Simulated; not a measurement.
The numbers below are computed, except where a source is named.
In17+, 32 electrons, occupied as [Ar] 3d10 4s2 4p2 (the NIST ground configuration).

Code: a radial shooting solver on a logarithmic mesh with Libxc functionals. Model: non-relativistic Kohn-Sham, PBE, spin-polarised, spherical densities, point nucleus; open shells are filled with parallel spins first (spin-orbit coupling, left out, can overturn this in heavy ions); relativity is left out, which matters for an element this heavy.

Energy parts (eV):
total: -153177.285
kinetic: 153133.481
electron-nucleus: -349770.171
Hartree: 47281.744
exchange-correlation: -3822.339

Orbitals (lengths in bohr, moments of r in powers of bohr; <r^-3> diverges for s and p1/2; r(max) is where P^2 peaks):
orbital  occ.  eigenvalue (eV)     <r^2>  <r^-3>      <r^4>   r(max)
1s up       1        -27246.74  0.001290       -  4.209e-06  0.02056
1s down     1        -27245.98  0.001290       -  4.208e-06  0.02056
2s up       1        -4367.508   0.02115       -  0.0007594   0.1139
2s down     1        -4367.086   0.02115       -  0.0007592   0.1139
2p up       3        -4109.768   0.01594    3807  0.0004982  0.08921
2p down     3        -4109.065   0.01594    3807  0.0004982  0.08922
3s up       1        -1164.996    0.1464       -    0.03234   0.3262
3s down     1        -1164.113    0.1461       -    0.03219   0.3262
3p up       3        -1059.599    0.1408   701.3    0.03128   0.3123
3p down     3        -1058.606    0.1405   701.6    0.03112   0.3124
3d up       5        -865.5842    0.1197   112.1    0.02593   0.2560
3d down     5        -864.6243    0.1194   112.2    0.02572   0.2560
4s up       1        -480.9906    0.6709       -     0.6272   0.7452
4s down     1        -475.2607    0.6719       -     0.6310   0.7434
4p up       2        -441.8118    0.7029   178.6     0.6985   0.7576
4p down     0        -436.1450    0.7048   179.0     0.7047   0.7559
4d up       0        -373.9472    0.7616   26.33     0.8499   0.7748
4d down     0        -368.5520    0.7654   26.37     0.8619   0.7731
5s up       0        -261.0762     2.090       -      5.848    1.393
5s down     0        -258.6157     2.104       -      5.938    1.396

The highest occupied level is 4p up at -441.81 eV. The density falls to 0.001 e/bohr^3 at r = 1.73 bohr. For comparison, the ionisation energy in NIST's Atomic Spectra Database is 462 eV (theoretical). In exact Kohn-Sham theory the highest level is minus the ionisation energy, but local and semilocal functionals leave it too shallow, through self-interaction and a potential that decays too fast; potentials with the right tail come closer. The electron density at the nucleus is 8.285e+04 e/bohr^3. Summed over all electrons, <r^2> = 5.221 bohr^2, which gives a Langevin (diamagnetic) susceptibility term of -4.14 x 10^-6 cm^3/mol. Virial ratio -V/T = 2.00029. The spin density at the nucleus is -1.751 e/bohr^3 (1s -1.234, 2s 0.218, 3s -0.116, 4s -0.618). Spin moment in Bohr magnetons: 2.

The calculation behind this needed 0.15 s of wall time on one thread (processor not recorded).
